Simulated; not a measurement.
CH3BF2O, SMILES `COB(F)F`, relaxed with RKS PBE0-D4/def2-TZVP from a PBE-D4/def2-SVP geometry. The force threshold is 0.005 eV/Å; the program also tests the step.

Charge 0, multiplicity 1.

Start:

```xyz
8

C     1.003    0.429    0.045
O    -0.041   -0.150   -0.730
B    -1.211   -0.542   -0.185
F    -2.144   -1.074   -0.972
F    -1.479   -0.421    1.123
H     1.937   -0.143   -0.124
H     1.170    1.475   -0.286
H     0.765    0.427    1.128
```

| step | energy (eV) | largest force (eV/Å) | largest move (Å) |
| --- | --- | --- | --- |
| 1 | -9241.9035 | 0.566 | 0.000 |
| 2 | -9241.9294 | 0.201 | 0.018 |
| 3 | -9241.9321 | 0.020 | 0.006 |
| 4 | -9241.9321 | 0.026 | 0.003 |
| 5 | -9241.9322 | 0.012 | 0.001 |
| 6 | -9241.9322 | 0.004 | 0.009 |
| 7 | -9241.9322 | 0.009 | 0.008 |
| 8 | -9241.9323 | 0.011 | 0.015 |
| 9 | -9241.9323 | 0.013 | 0.014 |
| 10 | -9241.9323 | 0.011 | 0.004 |
| 11 | -9241.9323 | 0.010 | 0.004 |
| 12 (rejected) | -9241.9322 | 0.033 | 0.024 |
| 13 | -9241.9323 | 0.002 | 0.004 |

End:

```xyz
8

C     0.998    0.438    0.048
O    -0.052   -0.119   -0.723
B    -1.199   -0.543   -0.182
F    -2.132   -1.050   -0.967
F    -1.452   -0.480    1.120
H     1.894   -0.168   -0.096
H     1.194    1.450   -0.310
H     0.749    0.471    1.110
```

Hardware: 2 threads of a server CPU on a shared host. Wall time 45 s, peak host memory 0.34 GiB.
